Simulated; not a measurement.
Values are calculated unless marked as measured or tabulated.
A nucleus of charge 96.2 with 96 electrons, configuration [Rn] 5f9 7s1. Code: a radial shooting solver on a logarithmic mesh with Libxc functionals. Model: Dirac Kohn-Sham, LDA (Slater exchange, Perdew-Wang correlation), spin-unpolarised, spherical densities, point nucleus; open shells fill j = l - 1/2 first.

Radial electron density D(r) = 4 pi r^2 rho(r):

| r (bohr) | D(r) (e/bohr) |
|---|---|
| 0.0006111 | 15.98 |
| 0.0007172 | 19.65 |
| 0.0008416 | 24.09 |
| 0.0009955 | 29.70 |
| 0.001168 | 36.06 |
| 0.001371 | 43.53 |
| 0.001609 | 52.19 |
| 0.001888 | 62.08 |
| 0.002216 | 73.15 |
| 0.0026 | 85.26 |
| 0.003076 | 98.77 |
| 0.003609 | 111.9 |
| 0.004236 | 124.6 |
| 0.004971 | 136.0 |
| 0.005833 | 145.2 |
| 0.006845 | 151.2 |
| 0.008033 | 153.3 |
| 0.009502 | 151.3 |
| 0.01115 | 146.1 |
| 0.01309 | 139.5 |
| 0.01536 | 134.4 |
| 0.01802 | 133.8 |
| 0.02115 | 140.1 |
| 0.02482 | 153.1 |
| 0.02936 | 170.4 |
| 0.03445 | 184.0 |
| 0.04043 | 188.1 |
| 0.04744 | 180.3 |
| 0.05568 | 165.3 |
| 0.06534 | 153.8 |
| 0.07667 | 155.8 |
| 0.0907 | 171.3 |
| 0.1064 | 184.1 |
| 0.1249 | 177.9 |
| 0.1466 | 151.7 |
| 0.172 | 124.7 |
| 0.2019 | 117.6 |
| 0.2369 | 129.1 |
| 0.2802 | 135.3 |
| 0.3288 | 117.3 |
| 0.3859 | 84.40 |
| 0.4528 | 57.94 |
| 0.5314 | 47.35 |
| 0.6236 | 44.87 |
| 0.7318 | 40.28 |
| 0.8657 | 31.53 |
| 1.016 | 23.38 |
| 1.192 | 17.54 |
| 1.399 | 13.28 |
| 1.642 | 9.551 |
| 1.927 | 6.231 |
| 2.261 | 3.667 |
| 2.675 | 1.955 |
| 3.139 | 1.078 |
| 3.683 | 0.6335 |
| 4.322 | 0.3896 |
| 5.072 | 0.2301 |
| 5.952 | 0.1200 |
| 6.985 | 0.05235 |
| 8.263 | 0.01750 |
| 9.697 | 0.004968 |
| 11.38 | 0.001191 |
| 13.35 | 0.0002652 |

D(r) has 4 maxima, at r = 0.00803, 0.0395, 0.111, 0.271 bohr, and minima at 0.0169, 0.0697, 0.195 bohr, inside which lie 2.09, 10.88, 30.31 electrons.

The calculation behind this took 0.44 s on one thread (processor not recorded).
